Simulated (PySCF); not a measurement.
## Radiative rates from a computed spectrum

Species: C₅H₂F₃N.
InChI=1S/C5H2F3N/c6-4(5(7)8)2-1-3-9/h3,9H/b9-3-

Computed, not measured: TDDFT B3LYP/def2-SVPD, vertical, gas phase, core orbitals frozen in the response (PySCF 2.14.0, density-fitted response routines). Isolated species at its GFN2-xTB geometry, gas phase.

A / s⁻¹ = 0.6670 f (ν̃ / cm⁻¹)² and τ = 1/A in vacuum; |μ| follows from f = (2/3) ΔE |μ|² (atomic units, 1 au = 2.5417 D); ∫σ dE = 109.76 f Mb·eV.

These lifetimes count emission to the ground state at the vertical energy alone; relaxation of the geometry and all other decay channels are left out.

Energies and rates of the computed singlets with f of 0.002 or more:

```json
{"state": "S1", "E (eV)": "4.19", "A (s⁻¹)": "1.71×10⁶"}
{"state": "S2", "E (eV)": "4.67", "A (s⁻¹)": "3.51×10⁸"}
{"state": "S5", "E (eV)": "5.98", "A (s⁻¹)": "9.14×10⁷"}
{"state": "S6", "E (eV)": "6.25", "A (s⁻¹)": "9.70×10⁷"}
{"state": "S8", "E (eV)": "6.79", "A (s⁻¹)": "4.56×10⁶"}
```

Problem. Which f and |μ| stand behind these rates?

Solution. f = A / (0.6670 ν̃²), and |μ| follows from f:

```json
{"state": "S1", "f": "0.0022", "|μ| (D)": "0.38", "τ": "580 ns", "main configurations (H = HOMO, L = LUMO)": "H-1→L (97%)"}
{"state": "S2", "f": "0.372", "|μ| (D)": "4.58", "τ": "2.8 ns", "main configurations (H = HOMO, L = LUMO)": "H→L (89%)"}
{"state": "S5", "f": "0.059", "|μ| (D)": "1.61", "τ": "11 ns", "main configurations (H = HOMO, L = LUMO)": "H-1→L+1 (47%), H-3→L (42%)"}
{"state": "S6", "f": "0.057", "|μ| (D)": "1.55", "τ": "10 ns", "main configurations (H = HOMO, L = LUMO)": "H-1→L+1 (43%), H-3→L (25%), H→L+2 (18%)"}
{"state": "S8", "f": "0.0023", "|μ| (D)": "0.30", "τ": "220 ns", "main configurations (H = HOMO, L = LUMO)": "H-1→L+2 (96%)"}
```

Problem. By what factor does the largest A in the list exceed the smallest?

Solution. S2 has 210 times the rate of S1.

Problem. How much energy does a mole of photons resonant with S2 carry?

Solution. 4.667 eV × 96.485 = 450 kJ/mol (108 kcal/mol).

Problem. What is the integrated cross-section of all computed states together?

Solution. Σf = 0.494 over S1 to S8, so 109.76 × Σf ≈ 54.2 Mb·eV.

Hardware: one thread, Arm Neoverse N1 (aarch64), shared host. Cost: 53 s of wall time, 0.82 GiB resident at most.
